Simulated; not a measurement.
Total energies of MnCl tetraethynylporphyrin (C28H12ClMnN4) from the program at PBE-D4/def2-TZVP, gas phase (1 Eh = 27.2114 eV = 2625.5 kJ/mol). The reference geometry is relaxed at PBE-D4/def2-SVP.

| state | geometry | energy (Eh) |
| --- | --- | --- |
| charge 0 quintet | reference | -2902.88635 |
| charge 1 sextet | reference | -2902.63449 |
| charge 0 triplet | relaxed at PBE-D4/def2-SVP | -2902.87086 |
| free C atom (triplet) | – | -37.79597 |
| free N atom (quartet) | – | -54.53214 |
| free H atom (doublet) | – | -0.49962 |
| free Mn atom (sextet) | – | -1150.72327 |
| free Cl atom (doublet) | – | -459.95840 |

Single mean-field runs in def2-TZVP are fitted with def2-universal-jkfit.

Other spin states of the ions weren't run at this level and may lie lower.

Work out the vertical ionisation energy to the sextet.

E(charge 1 sextet) − E(charge 0 quintet) = -2902.63449 − (-2902.88635) = 0.25186 Eh = 6.85 eV. For comparison, −ε of the highest occupied level of the spin that leaves is 5.32 eV at this level, 1.53 eV less.

Which of the charge 0 states is lowest, and how far above it are the others?

The quintet. triplet: -2902.87086 − (-2902.88635) = 0.01549 Eh = 40.7 kJ/mol.

What is the binding energy per atom against free atoms?

Atoms: 28 × (-37.79597) + 4 × (-54.53214) + 12 × (-0.49962) + 1 × (-1150.72327) + 1 × (-459.95840) = -2893.09283 Eh. Binding: -2893.09283 − (-2902.88635) = 9.79352 Eh = 266.50 eV, or 5.79 eV for each of 46 atoms (no zero-point energy, no counterpoise term).

At PBE-D4/def2-TZVP an occupied level of the charge 1 sextet lies above an empty one of the other spin, so a lower spin may lie lower. At PBE-D4/def2-TZVP the charge 0 triplet is spin-contaminated (final ⟨S²⟩ up to 2.19, 2.00 for a pure state). At PBE-D4/def2-TZVP the highest occupied level of the quintet has α spin (-4.64 eV), and emptying it gives a quartet, which wasn't run; the ionisation energy to the sextet shown is then probably not the lowest one.

Cost: 3 timed runs behind this (PBE-D4/def2-TZVP single point; inputs of 46 atoms) needed 15 to 28 s of wall time each, on one NVIDIA H100 GPU, with 4 threads of AMD EPYC 7R13. Launch command: `dft run in.yaml --threads 4 --pin off --events-out ev --progress --plain --max-ram 66560MiB --backend cuda --devices 0, --max-vram 37GiB`. The hosts and some GPUs were shared with other jobs. The program was a development build.
